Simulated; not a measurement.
Reactions of ClH4SbSi, SMILES `[SiH3][SbH][Cl]`.

Program: an electronic-structure code. Geometries: PBE0-D4/def2-TZVP. ΔE: electronic, gas phase. CCSD(T)/CBS is the MP2 limit (def2-TZVPP, def2-QZVPP) plus CCSD(T) − MP2 in def2-TZVPP, frozen cores. This one scheme is used for every species, atoms too. Double bonds are as drawn, so ΔE can hold a change between cis and trans. Functionals use def2-TZVPP. B3LYP here is the variant with VWN-RPA as its local correlation; programs differ in this. No spin–orbit coupling; open shells (•) take unrestricted orbitals. Spin–orbit coupling would lower the free atoms: a little for Cl, F. Elements past krypton have def2 core potentials. For Ga, Sb, Sn, Te outer-core shells are correlated without core-valence functions, so the limit isn't a true one: a few kJ/mol of doubt a bond, and 10 to 20 or more in all where bonds break to atoms. Scalar relativity is left out up to krypton. Each species was taken in one conformer, which may not be the lowest.

```tsv
reaction	CCSD/CBS(def2) (kJ/mol)	PBE0-D4 (kJ/mol)	B3LYP-D4 (kJ/mol)	r2SCAN-D4 (kJ/mol)	CCSD(T)/CBS(def2) (kJ/mol)
`[SiH3][SbH][Cl]` + `C[O][SnH]([OH])[Cl]` → `C[O][SnH]([Cl])[O][SiH3]` + `[Cl][SbH2]`	-74	-57	-71	-66	-71
`[SiH3][SbH][Cl]` + NH₃ → `[NH2][SbH][SiH3]` + HCl	92	93	94	92	90
`[SiH3][SbH][Cl]` + `[OH]`• → `[SiH3][Sb][Cl]`• + H₂O	-238	-236	-233	-235	-242
`[SiH3][SbH][Cl]` + `[OH][GaH][F]` → `[F][GaH][O][SiH3]` + `[Cl][SbH2]`	-71	-56	-70	-66	-67
`[SiH3][SbH][Cl]` + `[CH3][AlH][TeH]` → `[SiH3][CH2][AlH][TeH]` + `[Cl][SbH2]`	24	28	26	25	24
`[SiH3][SbH][Cl]` + Cl• → `[SiH3][Sb][Cl]`• + HCl	-160	-169	-161	-172	-163
`[SiH3][SbH][Cl]` → H• + `[SiH3][Sb][Cl]`•	285	270	279	271	287
`[SiH3][SbH][Cl]` + F• → `[SiH3][Sb][Cl]`• + H–F	-304	-300	-300	-304	-309
`[SiH3][SbH][Cl]` + `[SH][AlH][SH]` → `[SiH3][S][AlH][SH]` + `[Cl][SbH2]`	-25	-24	-26	-27	-26
`[SiH3][SbH][Cl]` + `B/C=C/O` → `B/C=C/O[SiH3]` + `[Cl][SbH2]`	-39	-22	-38	-32	-36
```

Largest T1 diagnostic: 0.015, for `[OH][GaH][F]`.

Wall-clock times of runs on species here (2 to 13 atoms): PBE0-D4/def2-TZVPP single point (19 runs), 0.15 to 8 s each on 2 to 4 threads, plus one NVIDIA H100 GPU for one of the runs; PBE0-D4/def2-TZVP vibrational analysis (14 runs), 0.8 s to 4.4 min each on 2 to 4 threads, plus one NVIDIA H100 GPU for one of the runs. They ran on various AMD EPYC, Arm Neoverse and Intel Xeon processors (where recorded). Some hosts and some GPUs were shared, so the times are rough. The program was a development build.
